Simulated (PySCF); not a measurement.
Radial density of Mt⁹⁴⁺ (meitnerium, charge +94)

UHF, [Ne] 3s2 3p3, high-spin 4S determinant. Calculation: PySCF 2.14, in an uncontracted even-tempered set (16 s from 41 bohr⁻², ratio 2.5; 13 p from 53 bohr⁻², ratio 2.5; 4 d from 200 bohr⁻², ratio 2.7; 4 f from 290 bohr⁻², ratio 2.7); scalar relativity by spin-free X2C-1e.

| r (bohr) | 4πr²ρ (e/bohr) | 4πr²(ρα − ρβ) |
| --- | --- | --- |
| 0.0133 | 132.6 | 8.5228 |
| 0.0223 | 174.7 | 13.8938 |
| 0.0376 | 184.4 | 5.4001 |
| 0.0632 | 77.26 | 5.7628 |
| 0.106 | 60.15 | 32.6871 |
| 0.179 | 10.34 | 6.9729 |
| 0.301 | 0.08037 | 0.0582 |

Densities and radii are taken from the X2C orbitals without a picture-change correction, which distorts them close to the nucleus.

Spin-orbit coupling, which splits the p, d and f shells strongly at this Z, is absent. Spin-orbit coupling is strong in this species (close to jj coupling), so the high-spin LS determinant is a model state, not a physical level.
